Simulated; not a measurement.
Ru+, 43 electrons, occupied as [Kr] 4d6.5 5d0.5 (fractional occupations, a model configuration).

Calculated with a radial shooting solver on a logarithmic mesh with Libxc functionals: scalar-relativistic Kohn-Sham, Wu-Cohen GGA, spin-unpolarised, spherical densities, point nucleus.

Energy parts (eV):
| part | energy |
|---|---|
| total | -123257.207 |
| kinetic | 127459.379 |
| electron-nucleus | -296888.256 |
| Hartree | 49774.487 |
| exchange-correlation | -3602.816 |

Orbitals (lengths in bohr, moments of r in powers of bohr; <r^-3> diverges for s and p1/2):
1s: occ. 2; eigenvalue (eV) -21945.57
2s: occ. 2; eigenvalue (eV) -3164.950
2p: occ. 6; eigenvalue (eV) -2836.429; <r^-3> 3001
3s: occ. 2; eigenvalue (eV) -566.4714
3p: occ. 6; eigenvalue (eV) -458.4908; <r^-3> 514.8
3d: occ. 10; eigenvalue (eV) -284.5044; <r^-3> 69.35
4s: occ. 2; eigenvalue (eV) -87.6725
4p: occ. 6; eigenvalue (eV) -57.6857; <r^-3> 79.16
4d: occ. 6.5; eigenvalue (eV) -15.9505; <r^-3> 5.784
5d: occ. 0.5; eigenvalue (eV) -3.2838; <r^-3> 0.2077

The highest occupied level is 5d at -3.284 eV. The density falls to 0.001 e/bohr^3 at r = 3.74 bohr.

The run behind this took 0.13 s of wall time on one thread (processor not recorded).
